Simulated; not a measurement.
All-electron atom: Rf XI in [Rn] 5f8.

Calculated with a radial shooting solver on a logarithmic mesh with Libxc functionals: Dirac Kohn-Sham, PBE, spin-unpolarised, spherical densities, finite nucleus; open shells fill j = l - 1/2 first; Fermi nuclear charge, rms radius 5.95 fm (estimated from 0.836 A^(1/3) + 0.57 fm).

Energy parts (hartree):
| part | energy |
|---|---|
| total | -38684.6375 |
| kinetic | 51333.7217 |
| electron-nucleus | -102928.3287 |
| Hartree | 13508.0930 |
| exchange-correlation | -598.1236 |

Orbitals (lengths in bohr, moments of r in powers of bohr; r(max) is where P^2 peaks):
orbital,occ.,eigenvalue (hartree),<r>,r(max),small-component weight
1s1/2,2,-5780.720,0.01125,0.006357,1.71e-01
2s1/2,2,-1139.520,0.04626,0.03978,4.13e-02
2p1/2,2,-1106.078,0.03662,0.02712,4.17e-02
2p3/2,4,-841.8218,0.04864,0.03777,3.32e-02
3s1/2,2,-303.5385,0.1214,0.1133,1.44e-02
3p1/2,2,-287.6734,0.1130,0.1039,1.44e-02
3p3/2,4,-224.8732,0.1344,0.1247,1.19e-02
3d3/2,4,-199.9910,0.1151,0.09488,1.18e-02
3d5/2,6,-188.3275,0.1211,0.1002,1.12e-02
4s1/2,2,-87.59859,0.2612,0.2510,5.49e-03
4p1/2,2,-80.07186,0.2574,0.2457,5.40e-03
4p3/2,4,-62.70670,0.2975,0.2844,4.43e-03
4d3/2,4,-50.89323,0.2902,0.2707,4.20e-03
4d5/2,6,-47.88706,0.3014,0.2811,3.99e-03
4f5/2,6,-32.34015,0.2822,0.2327,3.64e-03
4f7/2,8,-31.48464,0.2875,0.2371,3.55e-03
5s1/2,2,-25.76077,0.5238,0.5057,1.98e-03
5p1/2,2,-22.54710,0.5361,0.5135,1.88e-03
5p3/2,4,-17.81730,0.6155,0.5880,1.51e-03
5d3/2,4,-13.07991,0.6590,0.6148,1.30e-03
5d5/2,6,-12.36656,0.6835,0.6368,1.22e-03
5f5/2,6,-6.87625,0.8112,0.7062,8.50e-04
5f7/2,2,-6.73519,0.8258,0.7184,8.24e-04
6s1/2,2,-8.58758,1.055,1.007,6.10e-04
6p1/2,2,-7.43745,1.120,1.060,5.44e-04
6p3/2,4,-6.32868,1.280,1.216,4.31e-04

The highest occupied level is 6p3/2 at -172.21 eV. The density falls to 0.001 e/bohr^3 at r = 2.56 bohr.

Cost: the calculation behind this took 0.19 s of wall time on one thread (processor not recorded).
